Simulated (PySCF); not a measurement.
# Radial density of No⁶⁶⁺ (nobelium, charge +66)

UHF, [Kr], closed-shell 1S. Calculation: PySCF 2.14, in an uncontracted even-tempered set (17 s from 11 bohr⁻², ratio 2.5; 14 p from 15 bohr⁻², ratio 2.5; 7 d from 26 bohr⁻², ratio 2.5; 4 f from 72 bohr⁻², ratio 2.7; 4 g from 110 bohr⁻², ratio 2.7); scalar relativity by spin-free X2C-1e.

```json
{"r (bohr)": "0.0162", "4πr²ρ (e/bohr)": "134.7"}
{"r (bohr)": "0.0273", "4πr²ρ (e/bohr)": "189.8"}
{"r (bohr)": "0.0459", "4πr²ρ (e/bohr)": "182.2"}
{"r (bohr)": "0.0772", "4πr²ρ (e/bohr)": "157.4"}
{"r (bohr)": "0.130", "4πr²ρ (e/bohr)": "152.9"}
{"r (bohr)": "0.218", "4πr²ρ (e/bohr)": "56.31"}
{"r (bohr)": "0.367", "4πr²ρ (e/bohr)": "16.76"}
{"r (bohr)": "0.618", "4πr²ρ (e/bohr)": "0.08535"}
```

Densities and radii are taken from the X2C orbitals without a picture-change correction, which distorts them close to the nucleus.

Spin-orbit coupling, which splits the p, d and f shells strongly at this Z, is absent.
